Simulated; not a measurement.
The nuclear charge of the einsteinium ion Es+ is varied continuously with 98 electrons held in [Rn] 5f11 7s1. All-electron calculation, scalar-relativistic Kohn-Sham, PBE, spin-polarised, spherical densities, finite nucleus; open shells are filled with parallel spins first (spin-orbit coupling, left out, can overturn this in heavy ions); Fermi nuclear charge, rms radius 5.85 fm (estimated from 0.836 A^(1/3) + 0.57 fm). Program: a radial shooting solver on a logarithmic mesh with Libxc functionals. By the Hellmann-Feynman theorem dE/dZ = E(electron-nucleus)/Z, the electronic potential at the nucleus (averaged over a nucleus of fixed radius). The scalar-relativistic energy here is not variational (the density holds large components alone), so the two differ by a part that grows with Z.

Z     E (hartree)  E(electron-nucleus)/Z (hartree)  HOMO  e(HOMO) (eV)  <r> HOMO (bohr)
98.5  -33351.5739                         -868.354    5f        -4.099            1.227
99    -33794.3340                         -876.248    7s        -9.823            3.510
99.5  -34241.1952                         -884.186    7s       -13.748            3.276
100   -34692.1839                         -892.174    7s       -18.015            3.087

The central difference of E at Z = 99 is -889.621 hartree, to compare with the third column; the second derivative is -16.4 hartree.

Cost: 4 timed runs behind this took 0.34 to 0.35 s of wall time each, on one thread (processor not recorded).
